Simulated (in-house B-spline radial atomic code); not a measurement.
Bk IV (Bk3+): [Rn] 5f8

Computed with a radial B-spline atomic code at the basis-set limit: Dirac-Kohn-Sham RPBE, spherical fractional occupations, Fermi nucleus of rms radius 5.81532 fm.

Effective charges: Z_r = [3n² - l(l+1)]/(2<r>) from the radius, Z_e = n√(-2ε) from the energy, and Slater's rules. Values are occupation-weighted means over j. An effective charge above Z reflects the relativistic contraction of the inner shells.

| shell | electrons | ε (eV) | <r> (bohr) | Z_r | Z_e | Slater |
| --- | --- | --- | --- | --- | --- | --- |
| 1s | 2 | -131730 | 0.0126 | 119.00 | 98.40 | 96.70 |
| 2s | 2 | -25134 | 0.05203 | 115.33 | 85.96 | 92.85 |
| 2p | 6 | -20982 | 0.04906 | 101.92 | 78.54 | 92.85 |
| 3s | 2 | -6472.5 | 0.1358 | 99.43 | 65.43 | 85.75 |
| 3p | 6 | -5312.6 | 0.1401 | 89.21 | 59.28 | 85.75 |
| 3d | 10 | -4180.8 | 0.1295 | 81.11 | 52.59 | 75.85 |
| 4s | 2 | -1720 | 0.2936 | 81.73 | 44.97 | 69.25 |
| 4p | 6 | -1335.4 | 0.3161 | 72.76 | 39.63 | 69.25 |
| 4d | 10 | -917.18 | 0.33 | 63.65 | 32.84 | 57.85 |
| 4f | 14 | -516.74 | 0.322 | 55.91 | 24.65 | 46.45 |
| 5s | 2 | -412.02 | 0.602 | 62.29 | 27.52 | 39.35 |
| 5p | 6 | -288.18 | 0.6751 | 54.07 | 23.01 | 39.35 |
| 5d | 10 | -149.89 | 0.7893 | 43.71 | 16.60 | 25.85 |
| 6s | 2 | -81.747 | 1.317 | 41.00 | 14.71 | 12.45 |
| 6p | 6 | -51.677 | 1.612 | 32.88 | 11.69 | 12.45 |
| 5f | 8 | -31.472 | 1.165 | 27.04 | 7.60 | 16.55 |

The least bound orbital is 5f7/2 at -30.8 eV, while the most diffuse is 6p3/2 (<r> = 1.69 bohr against 1.179 bohr): energy order and size order differ.

Spin-orbit splittings of the orbital energies (j = l + 1/2 above j = l - 1/2 when positive): 2p 4996 eV, 3p 1167 eV, 3d 229.3 eV, 4p 312.3 eV, 4d 56.35 eV, 4f 15.33 eV, 5p 78.53 eV, 5d 11.73 eV, 6p 13 eV, 5f 1.578 eV.

For the 1s electron the small component carries 14.4 % of the norm, the zero-frequency Breit interaction raises the level by 616.6 eV, self-energy by 436.4 eV, and vacuum polarisation lowers it by 118.1 eV.

Timing: the run behind this took 3.2 s of wall time on one thread (processor not recorded).
